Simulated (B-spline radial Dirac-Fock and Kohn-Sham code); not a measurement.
## X-ray emission lines of Md¹¹⁺

System: the Md¹¹⁺ ion, configuration [Rn] 5f4 (tabulated as the ground configuration, which this calculation does not bear out).

Input of the calculation (task.json; shells as n, l, electrons):

```json
{"items": [{
  "Z": 101,
  "q": 11,
  "cfg": [[1, 0, 2], [2, 0, 2], [2, 1, 6], [3, 0, 2], [3, 1, 6], [3, 2, 10], [4, 0, 2], [4, 1, 6], [4, 2, 10], [4, 3, 14], [5, 0, 2], [5, 1, 6], [5, 2, 10], [5, 3, 4], [6, 0, 2], [6, 1, 6]],
  "A": 258,
  "rrms": 5.8921,
  "do": ["binding"]
}]}
```

Command: `python xray_run.py task.json out`

Method: Dirac-Fock energy differences between relaxed states, corrected for Breit and QED terms. Computed with a B-spline atomic structure program. A line energy is the difference of two single-hole energies; the list is a selection of electric-dipole transitions between resolved j subshells. Correlation energy is missing from these numbers.

| line | energy (keV) | wavelength (Å) |
| --- | --- | --- |
| K-N3 | 144.088 | 0.086048 |
| K-N2 | 143.689 | 0.086286 |
| K-M3 | 139.950 | 0.088592 |
| K-M2 | 138.504 | 0.089517 |
| K-L3 | 124.161 | 0.099857 |
| K-L2 | 118.080 | 0.10500 |
| L1-O3 | 28.122 | 0.44088 |
| L2-O4 | 27.295 | 0.45424 |
| L1-N3 | 26.968 | 0.45975 |
| L1-N2 | 26.569 | 0.46664 |
| L2-N4 | 26.327 | 0.47095 |
| L2-N1 | 25.405 | 0.48802 |
| L1-M3 | 22.831 | 0.54306 |
| L2-M4 | 22.542 | 0.55002 |
| L1-M2 | 21.384 | 0.57979 |
| L3-O5 | 21.230 | 0.58400 |
| L3-O1 | 20.887 | 0.59360 |
| L3-N5 | 20.316 | 0.61028 |
| L3-N4 | 20.245 | 0.61241 |
| L2-M1 | 19.986 | 0.62035 |
| L3-N1 | 19.324 | 0.64160 |
| L3-M5 | 16.733 | 0.74095 |
| L3-M4 | 16.461 | 0.75322 |
| L3-M1 | 13.905 | 0.89165 |
| M3-N5 | 4.5266 | 2.7390 |
| M4-N6 | 4.2767 | 2.8990 |
| M5-N7 | 4.0233 | 3.0817 |
| M5-N6 | 4.0042 | 3.0964 |
| M5-N3 | 3.1933 | 3.8827 |
| M4-N2 | 3.0673 | 4.0421 |
